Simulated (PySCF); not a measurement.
Isomers of C4H11NSi, one conformer each; single-point electronic energies without zero-point terms and without any empirical dispersion term.

Computed with PySCF at PBE0/pcSseg-1, non-relativistic, each on one gas-phase PBE0-D3(BJ)/def2-SVP geometry that isn't relaxed in the solvent. The solvent is an IEF-PCM continuum (van der Waals radii × 1.2). The model holds no explicit solvent molecules, cavitation or dispersion.

```tsv
isomer	relative energy, gas (kJ/mol)	dipole (D)
`C1N([SiH2]CC1)C`	0.0	0.77
`C([SiH2]/C=N\[H])(C)C`	107.8	2.37
```

Question: How do the relative energies look in chloroform (ε = 4.711)?

Answer: 
| isomer | relative energy, solvent (kJ/mol) | E(solvent) − E(gas) (kJ/mol) | dipole in solvent (D) |
| --- | --- | --- | --- |
| `C1N([SiH2]CC1)C` | 0.0 | -3.7 | 0.95 |
| `C([SiH2]/C=N\[H])(C)C` | 97.4 | -14.1 | 2.81 |

The order is unchanged. Conformers: `[CH3:1][N:2]1[CH2:3][CH2:4][CH2:5][SiH2:6]1` with C1–N2–C3–C4 -169°, N2–C3–C4–C5 -41°, C3–C4–C5–Si6 36°, C4–C5–Si6–N2 -19°; `[H]/[N:6]=[CH:5]\[SiH2:4][CH:2]([CH3:1])[CH3:3]` with C1–C2–Si4–C5 -58°, C2–Si4–C5–N6 113°. `C([SiH2]/C=N\[H])(C)C` gains most from the continuum, and it has the largest gas-phase dipole. The gains span 10.4 kJ/mol, the gas-phase energies 107.8 kJ/mol.

Cost: 4 timed runs behind this (PBE0/pcSseg-1 NMR shielding; inputs of 17 atoms) took 12 to 51 s of wall time each, on one thread of AMD EPYC 9R45 or Intel Xeon at 2.7 GHz. The hosts were shared with other jobs.
